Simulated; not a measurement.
Two isomers of CH6F2Si2: A = `C[SiH](F)[SiH2]F`, B = `F[SiH2]C[SiH2]F`.

Gas-phase electronic energies from the program, PBE0-D4/def2-TZVP geometries. CCSD(T)/CBS adds triple-zeta CCSD(T) − MP2 to the extrapolated MP2 energy (def2 sets, frozen cores). Functionals use def2-TZVPP. Each species was taken in one conformer, which may not be the lowest.

A:

```xyz
11

C     0.1877   -1.5214    0.8103
Si   -0.1134   -0.4852   -0.7021
F    -1.5691   -0.8245   -1.3026
Si   -0.0938    1.8191   -0.2136
F     1.3317    2.1665    0.4506
H    -0.5623   -1.3272    1.5802
H     0.1658   -2.5857    0.5646
H     1.1715   -1.2874    1.2276
H     0.8818   -0.8068   -1.7608
H    -0.2507    2.6684   -1.4232
H    -1.1494    2.1842    0.7691
```

B:

Z-matrix (Å, degrees):
```
Si
C 1 1.856
F 1 1.602 2 109.0
H 1 1.483 2 111.2 3 -118.3
H 1 1.483 2 111.2 3 118.3
Si 2 1.856 1 116.7 3 179.8
H 2 1.097 1 108.1 3 57.8
H 2 1.096 1 108.1 3 -58.2
F 6 1.602 2 109.0 1 179.9
H 6 1.483 2 111.2 1 61.5
H 6 1.483 2 111.2 1 -61.8
```

Question: Which is lower in electronic energy at CCSD(T)/CBS, and by how much? (Estimate.)

Answer: The calculation gave: B, by 30.2 kJ/mol.

Question: Give E(B) − E(A) in kJ/mol with PBE-D4, HF/def2-TZVPP, BLYP-D4, CCSD(T)/def2-TZVPP, CCSD(T)/def2-SVP, ωB97M-V, LDA (SPW92). (An estimate is asked.)

Answer: The calculation gave: PBE-D4 -13.4, HF/def2-TZVPP -33.4, BLYP-D4 -17.8, CCSD(T)/def2-TZVPP -31.3, CCSD(T)/def2-SVP -30.0, ωB97M-V -32.8, LDA (SPW92) -19.5. None reverses the order clearly.

Question: Does the order hold for the free energy at 298.15 K (harmonic terms from PBE0-D4)? (Estimate.)

Answer: the program gave: Yes: G(B) − G(A) = -32.0 kJ/mol, for one conformer each. Modes under 60 cm⁻¹, often nearly free rotors, make the harmonic entropy too high.

Largest T1 diagnostic: 0.012.

From r2SCAN to r2SCAN0 (25 % exact exchange), in def2-TZVPP and without D4, E(B) − E(A) moves by −3.1 kJ/mol. Leaving LDA and LC-ωPBE aside and taking each functional with its dispersion term where it has one, the values spread over 19.4 kJ/mol, from ωB97M-V to PBE-D4. LDA lies −6.4 kJ/mol from PBE without D4.

Wall-clock times of runs on species here (11 atoms): BLYP-D4/def2-TZVPP single point (2 runs), 1.5 to 1.9 s each; PBE-D4/def2-TZVPP single point (2 runs), 1.8 to 2.4 s each; CCSD(T)/def2-SVP single point (2 runs), 3.7 to 4.8 s each; B97M-V/def2-TZVPP single point (2 runs), 5.5 to 9 s each; PBE0-D4/def2-TZVP relaxation (2 runs), 13 to 21 s each; CCSD(T)/def2-TZVPP single point (2 runs), 1.7 to 2.7 min each. They ran on 4 threads of AMD EPYC 9B14 or Arm Neoverse V1. The hosts were shared, and the program was a development build.
